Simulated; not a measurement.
Values are calculated unless marked as measured or tabulated.
Task: Excited configurations of Cm II: one electron is placed in a higher orbital outside [Rn] 5f8. The ground configuration is [Rn] 5f7 7s2. Code: a radial shooting solver on a logarithmic mesh with Libxc functionals. Model: Dirac Kohn-Sham, PBEsol, spin-unpolarised, spherical densities, point nucleus; open shells are shared between the two j in proportion to 2j + 1. Excitation = E - E(ground); binding = E(ion) - E, where the ion is the core of charge +2; n* = 2/sqrt(2 binding) in atomic units, and the quantum defect is n - n*. Eigenvalue and <r> are those of j = l + 1/2.

| outer orbital | excitation (eV) | binding (eV) | n* | quantum defect | eigenvalue (eV) | <r> (bohr) |
|---|---|---|---|---|---|---|
| 6d | 0.562 | 9.443 | 2.401 | 3.599 | -5.799 | 3.219 |
| 7s | -1.962 | 11.966 | 2.133 | 4.867 | -9.155 | 3.653 |
| 7p | 2.065 | 7.940 | 2.618 | 4.382 | -5.665 | 5.148 |
| 7d | 5.468 | 4.537 | 3.463 | 3.537 | -3.376 | 7.955 |
| 7f | 7.679 | 2.326 | 4.837 | 2.163 | -1.761 | 15.13 |

Estimate the row for 6f.

Result: excitation (eV) 6.540; binding (eV) 3.465; n* 3.963; quantum defect 2.037; eigenvalue (eV) -2.464; <r> (bohr) 8.855. The Delta-SCF ionisation energy is 10.005 eV (NIST Atomic Spectra Database: 12.4 eV, semi-empirical). Self-interaction in the functional shifts the binding energies and quantum defects, so they are the method's values and not measured ones. Spin polarisation and multiplet splitting are left out, so open shells lie too high by an amount that depends on their filling. Sharing an open shell by 2j + 1 raises it above the true ground level by a part of the spin-orbit splitting, which enters the differences from NIST. A negative excitation energy means that this level of theory puts the configuration below the NIST ground configuration.

Beside tabulated values, note that spin-unpolarised runs miss the spin-polarisation part of the exchange energy of open shells.

Cost: 8 timed runs behind this took 0.23 to 0.31 s of wall time each (median 0.28 s), on one thread (processor not recorded).
